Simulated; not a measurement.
Reactions of C₆H₁₂ (`C=CCC(C)C`).

Gas-phase electronic energies from the program, PBE0-D4/def2-TZVP geometries. CCSD(T)/CBS adds triple-zeta CCSD(T) − MP2 to the extrapolated MP2 energy (def2 sets, frozen cores). This one scheme is used for every species. def2 core potentials past Kr. For Ga, I outer-core shells are correlated without core-valence functions, which leaves a few kJ/mol of doubt a bond. Scalar relativity is left out up to krypton. Each species was taken in one conformer, which may not be the lowest.

(1) Order these by ΔE at CCSD(T)/CBS, lowest first. (An estimate is asked.)
A. `C=CCC(C)C` + `ClBCl` → `CC(C)CB(Cl)Cl` + ethylene
B. `C=CCC(C)C` + HI → `C=CCI` + propane
C. `C=CCC(C)C` + `[NH2][AlH][NH2]` → `C[NH][AlH][NH2]` + `C=CCCC`
D. `C=CCC(C)C` + `[SiH3]O[SiH2]S` → `C[SiH](S)O[SiH3]` + `C=CCCC`
E. `C=CCC(C)C` + `[NH2][Ga]([Cl])[Cl]` → `CC(C)[NH][Ga]([Cl])[Cl]` + propene
F. `C=CCC(C)C` + `C[SiH2]O` → `C=CO[SiH2]C` + `CC(C)C`

Largest T1 diagnostic: 0.012, for `C=CO[SiH2]C`.

Answers

(1) D (-48.7 kJ/mol), A (-40.4 kJ/mol), B (+0.7 kJ/mol), E (+20.3 kJ/mol), F (+29.7 kJ/mol), C (+49.2 kJ/mol).

Wall times of runs on species here: PBE0-D4/def2-TZVP vibrational analysis (13 runs), 3.6 s to 4.8 min each. They ran on 2 to 4 threads of various AMD EPYC, Arm Neoverse and Intel Xeon processors (where recorded), plus one NVIDIA H100 GPU for 2 of the runs. Some shared hosts and GPUs; development build.
